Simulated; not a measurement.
Two isomers of CH7ClGeO2Si: A = `[OH][GeH2][CH2][SiH](O)Cl`, B = `C[O][GeH]([Cl])[O][SiH3]`.

Program: an electronic-structure code. Geometries: PBE0-D4/def2-TZVP. ΔE: electronic, gas phase. CCSD(T)/CBS is the MP2 limit (def2-TZVPP, def2-QZVPP) plus CCSD(T) − MP2 in def2-TZVPP, frozen cores. DFT in def2-TZVPP. B3LYP here is the variant with VWN-RPA as its local correlation; programs differ in this. For Ge outer-core shells are correlated without core-valence functions, which leaves a few kJ/mol of doubt a bond. Scalar relativity is left out up to krypton. One conformer a species, not always the lowest.

Q: Which is lower in electronic energy at CCSD(T)/CBS, and by how much? (Estimate.)

A: Computed: A, by 89.7 kJ/mol.

Q: Give E(B) − E(A) in kJ/mol with r2SCAN-D4, CCSD(T)/def2-TZVPP, B3LYP, PBE-D4, MP2/def2-TZVPP, ωB97M-V, B2PLYP. (Estimate.)

A: Computed: r2SCAN-D4 87.3, CCSD(T)/def2-TZVPP 79.8, B3LYP 72.6, PBE-D4 92.0, MP2/def2-TZVPP 89.3, ωB97M-V 87.7, B2PLYP 75.9. None reverses the order clearly.

Largest T1 diagnostic: 0.012.

In def2-TZVPP, CCSD(T) changes the Hartree–Fock value by +38.8 kJ/mol (the triples alone add +3.0 kJ/mol) and MP2 changes it by +48.3 kJ/mol.

Wall times of runs on species here (13 atoms): PBE0-D4/def2-TZVPP single point (2 runs), 4.5 to 6 s each; PBE0-D4/def2-TZVP relaxation (2 runs), 73 to 74 s each. They ran on one NVIDIA H100 GPU, with 2 threads of AMD EPYC 7R13. The hosts and some GPUs were shared with other jobs. The program was a development build.
